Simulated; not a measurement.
Question: At4+, configuration [Hg] 6p0.5 5f0.5 (fractional occupations, a model configuration). Method: Dirac Kohn-Sham, PBE, spin-unpolarised, spherical densities, finite nucleus; open shells are shared between the two j in proportion to 2j + 1; Fermi nuclear charge, rms radius 5.5391 fm; computed with a radial shooting solver on a logarithmic mesh with Libxc functionals.

Spin-orbit splittings of the eigenvalues, e(l+1/2) - e(l-1/2), with zeta = 2 splitting/(2l+1) and mean radii in bohr:

shell  occ.  splitting (eV)  zeta (eV)  <r> j=l-1/2  <r> j=l+1/2
2p        6            2600       1733      0.05196      0.06126
3p        6           586.1      390.7       0.1559       0.1728
3d       10           123.3      49.30       0.1498       0.1548
4p        6           146.4      97.57       0.3632       0.3982
4d       10           27.30      10.92       0.3999       0.4109
4f       14           6.498      1.857       0.4148       0.4206
5p        6           29.87      19.92       0.8341       0.9188
5d       10               ?          ?        1.090        1.123
5f      0.5          0.1793    0.05123        2.309        2.340
6p      0.5           4.667      3.111        2.037        2.231

Estimate the 5d splitting.

Answer: 3.993 eV (zeta = 1.597 eV).

Time and hardware: the calculation behind this needed 0.23 s (wall time) on one thread (processor not recorded).
